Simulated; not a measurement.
Reaction (formal hydrolysis of a B–Cl bond): `CC1=CC(C)=[O+][B-](O)(Cl)O1` + H₂O → `CC1=CC(C)=[O+][B-](O)(O)O1` + HCl

Calculated with an electronic-structure code (gas phase, PBE0-D4/def2-TZVP geometries, no zero-point term in ΔE). CCSD(T)/CBS adds triple-zeta CCSD(T) − MP2 to the extrapolated MP2 energy (def2 sets, frozen cores). This one scheme is used for every species. Functionals use def2-TZVPP. One conformer a species, not always the lowest.

`CC1=CC(C)=[O+][B-](O)(Cl)O1`:

Z-matrix (Å, degrees):
```
C
C 1 1.484
H 1 1.092 2 109.6
H 1 1.094 2 108.4 3 -116.5
H 1 1.088 2 112.1 3 122.6
C 2 1.388 1 122.8 3 -128.9
O 2 1.281 1 115.5 3 49.6
C 6 1.388 2 118.1 1 170.1
H 6 1.079 2 120.6 1 -1.4
B 7 1.520 2 121.1 1 166.6
C 8 1.484 6 122.8 2 -170.1
O 8 1.281 6 121.7 2 8.3
O 10 1.386 7 111.9 2 155.4
Cl 10 1.846 7 107.3 2 -81.4
H 11 1.094 8 108.4 6 -114.8
H 11 1.088 8 112.1 6 6.2
H 11 1.092 8 109.6 6 128.8
H 13 0.959 10 112.8 7 -59.5
```

H₂O:

Cartesian coordinates in Å:
```
O 0.294 0.172 0.189
H 0.155 0.128 -0.760
H -0.449 -0.300 0.571
```

`CC1=CC(C)=[O+][B-](O)(O)O1`:

Z-matrix (Å, degrees):
```
C
C 1 1.487
H 1 1.088 2 112.1
H 1 1.093 2 108.7 3 121.1
H 1 1.092 2 109.5 3 -122.2
O 2 1.276 1 115.7 3 173.9
C 2 1.389 1 122.3 3 -4.6
B 6 1.547 2 122.0 1 165.8
C 7 1.389 2 118.2 1 171.8
H 7 1.079 2 120.7 1 -1.4
O 8 1.404 6 108.2 2 -82.7
O 8 1.547 6 104.2 2 32.2
O 8 1.402 6 110.5 2 151.0
C 9 1.487 7 122.3 2 -171.7
H 11 0.958 8 110.1 6 -123.9
H 13 0.957 8 113.5 6 -57.5
H 14 1.093 9 108.7 7 -116.8
H 14 1.092 9 109.5 7 126.6
H 14 1.088 9 112.1 7 4.4
```

HCl:

```xyz
2

Cl   -0.424    0.466    0.110
H     0.424   -0.466   -0.110
```

| species | revPBE-D4 energy (Eh) |
| --- | --- |
| `CC1=CC(C)=[O+][B-](O)(Cl)O1` | -906.25421 |
| H₂O | -76.44108 |
| `CC1=CC(C)=[O+][B-](O)(O)O1` | -521.96213 |
| HCl | -460.73668 |

Work out ΔE.

ΔE = (-521.96213) + (-460.73668) − (-906.25421) − (-76.44108) = -0.00352 Eh = -0.10 eV. CCSD(T)/CBS gives -0.12 eV.

Largest T1 diagnostic among the species: 0.016.

At CCSD(T), def2-SVP lies −0.21 eV from the extrapolated value and def2-TZVPP −0.07 eV. Leaving LDA and LC-ωPBE aside and taking each functional with its dispersion term where it has one, the values, not all of them listed here, spread over 0.13 eV, from CAM-B3LYP-D4 to revPBE-D4. LDA lies −0.04 eV from PBE without D4.

Wall-clock times of runs on species here (2 to 19 atoms): PBE0-D4/def2-TZVP vibrational analysis (2 runs), 0.8 to 1.5 s each on 2 threads; B3LYP-D4/def2-TZVPP single point (4 runs), 0.25 to 17 s each on 2 to 5 threads, plus one NVIDIA H100 GPU for 2 of the runs; LC-wPBE/def2-TZVPP single point (2 runs), 3.5 to 9.5 s each on one NVIDIA H100 GPU, with 4 to 5 threads; PBE0-D4/def2-TZVP relaxation (4 runs), 0.65 to 56 s each on 2 to 5 threads, plus one NVIDIA H100 GPU for 2 of the runs. The processor was AMD EPYC 7R13 (where recorded). Some hosts and some GPUs were shared, and the program was a development build.
